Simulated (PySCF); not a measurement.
# How methods differ on the ionisation energy of Np⁵⁵⁺

Np⁵⁵⁺ [Kr] 4d2 [4d3/2^2, M_J = 2] → Np⁵⁶⁺ [Kr] 4d1 [4d3/2^1, M_J = 3/2], as a difference of total energies. All numbers are calculated (PySCF 2.14, the two-component X2C-1e Hamiltonian, in an even-tempered Gaussian basis (16 s from 8.9 bohr⁻², ratio 2.8; 14 p from 12 bohr⁻², ratio 2.8; 9 d from 12 bohr⁻², ratio 2.8; 3 f from 42 bohr⁻², ratio 3)). Correlated levels: [Ar] 3d10 frozen; the 90 highest virtual spinors dropped. "Screened" scales the spin-orbit matrix elements by Boettger's factors to mimic the two-electron term; Breit and QED terms are absent.

```
                    method  ionisation energy (eV)
           GHF (spin-free)                  3303.1
          GMP2 (spin-free)                  3302.8
 GHF (screened spin-orbit)                  3338.2
GMP2 (screened spin-orbit)                  3338.2
```

Breit and QED terms and the two-electron picture change are absent.

The spin-free rows relax to the high-spin LS determinant and lack the spin-orbit shift.

The labels give the starting determinants; with spin-orbit coupling the two ends relaxed to ⟨J²⟩ = 6.00, ⟨L²⟩ = 10.21, ⟨S²⟩ = 1.69 and ⟨J²⟩ = 3.75, ⟨L²⟩ = 6.23, ⟨S²⟩ = 0.98.

For comparison: 3338 ± 5 eV (theoretical estimate listed by NIST; NIST Atomic Spectra Database, ionization energies).
